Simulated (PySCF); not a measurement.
**Structure elucidation problem**

An unknown has the formula C4H6F2O2Si. Its calculated NMR data are:

$^{1}$H NMR (300 MHz, computed): δ 8.01 (s, 1H), 6.35 (m, 1H), 4.55 (m, 1H), 4.49 (m, 3H).

$^{13}$C{$^{1}$H} NMR (computed): δ 169.9 (CH), 156.9 (C), 139.8 (CH), 64.5 (CH).

[PySCF 2.14.0 with density-fitted response routines: shielding tensors at PBE0/pcSseg-1 (GIAO); coordinates at the GFN2-xTB level; relativity neglected; one conformer; averaged over atoms made equivalent by symmetry, fast rotation or ring inversion; isolated molecule]

Scale: $^{1}$H (31.72 ppm), $^{13}$C (186.93 ppm) against TMS (reference shieldings calculated alike).

**Question.** Choose the structure that fits.
A. CO[SiH2]C(C=O)=C(F)F
B. O=CO[C@H]([SiH3])/C(F)=C/F
C. CC([SiH2]OC=O)=C(F)F
D. O=C(O)[C@@H]([SiH3])/C(F)=C\F

**Answer.** B. 

1. Rings plus π bonds: 2 (no ring in the answer).
2. 4 carbon signals for 4 carbons: no two carbons are equivalent.
3. Carbon types of the structure: 1 × C, 3 × CH, leaving 3 H on heteroatoms.
4. δC 169.9: ester carbonyl carbon; lone-pair donation from the attached heteroatom keeps it upfield of a ketone carbonyl.
5. δC 156.9: fully substituted alkene carbon; as expected for a trigonal carbon in a double bond.
6. δC 139.8: alkene CH; the olefinic region.
7. δC 64.5: allylic sp3 CH bonded to O and Si; deshielded by the electronegative neighbour.
8. δH 4.55: hydrogen on an allylic sp3 CH bonded to O and Si; its carbon carries O, which withdraws density.

The others: O=C(O)[C@@H]([SiH3])/C(F)=C\F would give 3 signals for carbon-bound and other non-exchanging H, not 4; CO[SiH2]C(C=O)=C(F)F would give 3 signals for carbon-bound and other non-exchanging H, not 4; CC([SiH2]OC=O)=C(F)F would give 3 signals for carbon-bound and other non-exchanging H, not 4.

Splittings by $^{19}$F in the carbon and heteronuclear signals aren't shown, as no couplings were computed. Shifts are as computed. Against solution values, carbons near 30 ppm lie about +3 ppm off and those near 130 ppm about +5 ppm. Of 1211 compounds with measured shifts, 218 miss one by over three times the rms of a fit or turn the order of signals round; such compounds aren't used in these exercises. No couplings were computed; multiplicities are counted from neighbouring protons, with m where these are inequivalent, close in shift, in a saturated or five-membered ring or joined by F or P, and br s for small geminal =CH2 splittings.

Timing: 4 timed runs behind this (PBE0/pcSseg-1 NMR shielding; inputs of 15 atoms) took 46 to 53 s of wall time each, on one thread of Arm Neoverse N1 (where recorded). Some hosts were shared, so the times are rough.
